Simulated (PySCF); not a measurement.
C2H5Si, doublet, at a GFN2-xTB geometry; PBE0/cc-pVDZ, IEF-PCM(chloroform) (PySCF).

The PySCF input:
```python
from pyscf import gto, scf, dft, solvent

mol = gto.M(
    atom='''
C     1.61973406    0.05669925   -0.23551920
Si    0.02729281   -0.30935586    0.47626921
C    -1.50267767    0.33085748   -0.47535454
H     2.49646720   -0.47091200    0.11286999
H     1.83954397    1.08876576   -0.48602813
H    -1.25780068    1.26218446   -0.98191329
H    -1.81272420   -0.38958278   -1.22854933
H    -2.34992405    0.51518621    0.18109434
''',
    basis='cc-pvdz',
    spin=1,
    verbose=3,
)

mf = dft.UKS(mol)
mf.xc = 'pbe0'
mf = mf.PCM()
mf.with_solvent.method = 'IEF-PCM'
mf.with_solvent.eps = 4.7113
mf.kernel()
mf.analyze()
```

Task: Write the output that PySCF gives for this input, abridged.

Result: 
```
WARN: PCM is an experimental feature. It is still in testing.
Features and APIs may be changed in the future.

converged SCF energy = -368.391654469319  <S^2> = 0.78527064  2S+1 = 2.034965
**** MO energy ****
                             alpha | beta                alpha | beta
MO #1   energy= -66.2700074252706  | -66.2680609458199  occ= 1 | 1
MO #2   energy= -10.2284055900655  | -10.2255400661306  occ= 1 | 1
MO #3   energy= -10.227339442135   | -10.2225166471949  occ= 1 | 1
MO #4   energy= -5.33832576295221  | -5.33564476639512  occ= 1 | 1
MO #5   energy= -3.67599145153622  | -3.67235282927731  occ= 1 | 1
MO #6   energy= -3.67071139399744  | -3.66753708349058  occ= 1 | 1
MO #7   energy= -3.66857685574476  | -3.6657940938182   occ= 1 | 1
MO #8   energy= -0.727681233389596 | -0.721298367251105 occ= 1 | 1
MO #9   energy= -0.688303406879311 | -0.670700007037078 occ= 1 | 1
MO #10  energy= -0.473723394325021 | -0.457433939137363 occ= 1 | 1
MO #11  energy= -0.428738290119718 | -0.421559649265562 occ= 1 | 1
MO #12  energy= -0.418314210170572 | -0.417699983291155 occ= 1 | 1
MO #13  energy= -0.412236710159934 | -0.406300702738677 occ= 1 | 1
MO #14  energy= -0.342126564232751 | -0.330355219660377 occ= 1 | 1
MO #15  energy= -0.252190702200644 | -0.228252825031849 occ= 1 | 1
MO #16  energy= -0.220283553909424 | -0.0983437420348454 occ= 1 | 0
MO #17  energy= -0.0490528891520734 | -0.0283407323387888 occ= 0 | 0
MO #18  energy= 0.0727863418973014 | 0.0799961232841051 occ= 0 | 0
MO #19  energy= 0.0799906539839026 | 0.0954029215648524 occ= 0 | 0
MO #20  energy= 0.127027208839231  | 0.132955938981085  occ= 0 | 0
MO #21  energy= 0.136762179496155  | 0.140435847262796  occ= 0 | 0
MO #22  energy= 0.143283926164547  | 0.151219354283056  occ= 0 | 0
MO #23  energy= 0.156174961035316  | 0.160574543856812  occ= 0 | 0
MO #24  energy= 0.175738973441772  | 0.181944264814622  occ= 0 | 0

To work with the spin densities directly, `use mulliken_meta_spin()` only printing them here.

 ** Mulliken spin pop alpha/beta on meta-lowdin orthogonal AOs **
 ** Mulliken Spin Density (per atom)  **
spin density of  0 C =      0.38039
spin density of  1 Si =      0.53150
spin density of  2 C =      0.07364
spin density of  3 H =     -0.00897
spin density of  4 H =      0.01289
spin density of  5 H =      0.02144
spin density of  6 H =     -0.00767
spin density of  7 H =     -0.00321
 ** Mulliken pop alpha/beta on meta-lowdin orthogonal AOs **
 ** Mulliken atomic charges   ( Nelec_alpha | Nelec_beta ) **
charge of  0C =     -0.53829  (     3.45934      3.07895 )
charge of  1Si =      0.41743  (     7.05704      6.52553 )
charge of  2C =     -0.52947  (     3.30155      3.22791 )
charge of  3H =      0.12890  (     0.43106      0.44004 )
charge of  4H =      0.12827  (     0.44231      0.42942 )
charge of  5H =      0.13005  (     0.44570      0.42426 )
charge of  6H =      0.13550  (     0.42841      0.43608 )
charge of  7H =      0.12761  (     0.43459      0.43780 )
Dipole moment(X, Y, Z, Debye): -1.25569,  0.61592, -0.33382
```
